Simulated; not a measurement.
Correlation energies from several functionals, in hartree. Species: Cd2+ [Kr] 4d10; Pm31+ [Ar] 3d10 4s2; Pd [Kr] 4d10; Ac+ [Rn] 7s2; Ac3+ [Rn]. All-electron calculation, non-relativistic Kohn-Sham, r2SCAN, spin-polarised, spherical densities, point nucleus; meta-GGA in the generalised Kohn-Sham scheme. Program: a radial shooting solver on a logarithmic mesh with Libxc functionals. Every spin shell is full or empty, so the densities are truly spherical. Functionals are evaluated on that one density, not self-consistently.

functional     Cd2+    Pm31+       Pd      Ac+     Ac3+
PW92        -4.4738  -3.5799  -4.3437  -9.2507  -9.1862
PZ          -4.4715  -3.5887  -4.3415  -9.2623  -9.1974
Wigner      -2.4783  -1.6613  -2.4569  -4.7464  -4.6734
Chachiyo    -4.4149  -3.5521  -4.2843  -9.1536  -9.0906
PBEsol      -2.8184  -1.9455  -2.7378  -6.1116  -6.0665
LYP         -2.3670  -1.6718  -2.3166  -4.7835  -4.7385
P86         -2.8181  -2.0885  -2.7381  -6.1504  -6.0993
PW91        -2.6951  -1.9031  -2.6109  -5.8606  -5.8230
AM05        -4.1684  -3.3222  -4.0402  -8.7284  -8.6722
OP (B88)    -2.3104  -1.6360  -2.2486  -4.6887  -4.6588
TPSS        -2.4964  -1.6924  -2.4198  -5.4621  -5.4254
revTPSS     -2.5244  -1.7058  -2.4504  -5.5091  -5.4680
SCAN        -2.4743  -1.7040  -2.4187  -5.5045  -5.4438
r2SCAN      -2.4871  -1.7151  -2.4317  -5.5247  -5.4648
B95         -3.0342  -2.3448  -2.9242  -6.8185  -6.7827

Cost: 5 timed runs behind this took 0.16 to 0.33 s of wall time each (median 0.22 s), on one thread (processor not recorded).
